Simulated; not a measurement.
Question: At2+, configuration [Hg] 6p3. Calculated with a radial shooting solver on a logarithmic mesh with Libxc functionals: Dirac Kohn-Sham, PBE, spin-unpolarised, spherical densities, point nucleus; open shells are shared between the two j in proportion to 2j + 1; speed of light set to 13703.6 atomic units (100 times the physical value, a model run). Some entries of the table are withheld. Estimate them.

orbital,occ.,eigenvalue (eV),<r^2> (bohr^2)
1s1/2,2,-85175.72,0.0004233
2s1/2,2,-14497.87,0.006544
2p1/2,2,-13982.93,(1)
2p3/2,4,-13982.73,(2)
3s1/2,2,-3531.739,(3)
3p1/2,2,(4),0.03664
3p3/2,4,(5),0.03664
3d3/2,4,-2823.246,0.02797
3d5/2,6,-2823.234,0.02797
4s1/2,2,-831.2592,0.1859
4p1/2,2,-721.0223,0.1887
4p3/2,4,-721.0115,0.1887
4d3/2,4,(6),0.1927
4d5/2,6,(7),0.1927
4f5/2,6,(8),0.1982
4f7/2,8,(9),0.1982
5s1/2,2,-167.1880,0.8659
5p1/2,2,-128.2893,0.9790
5p3/2,4,-128.2871,0.9790
5d3/2,4,-63.2574,1.389
5d5/2,6,-63.2570,1.389
6s1/2,2,-32.0223,4.940
6p1/2,1,-22.8395,(10)
6p3/2,2,-22.8392,(11)

Answer: 
(1) 2p1/2 <r^2> (bohr^2): 0.004816
(2) 2p3/2 <r^2> (bohr^2): 0.004816
(3) 3s1/2 <r^2> (bohr^2): 0.03998
(4) 3p1/2 eigenvalue (eV): -3284.625
(5) 3p3/2 eigenvalue (eV): -3284.581
(6) 4d3/2 eigenvalue (eV): -516.8139
(7) 4d5/2 eigenvalue (eV): -516.8112
(8) 4f5/2 eigenvalue (eV): -237.8957
(9) 4f7/2 eigenvalue (eV): -237.8950
(10) 6p1/2 <r^2> (bohr^2): 6.556
(11) 6p3/2 <r^2> (bohr^2): 6.556

Run time: the run behind this took 0.19 s of wall time on one thread (processor not recorded).
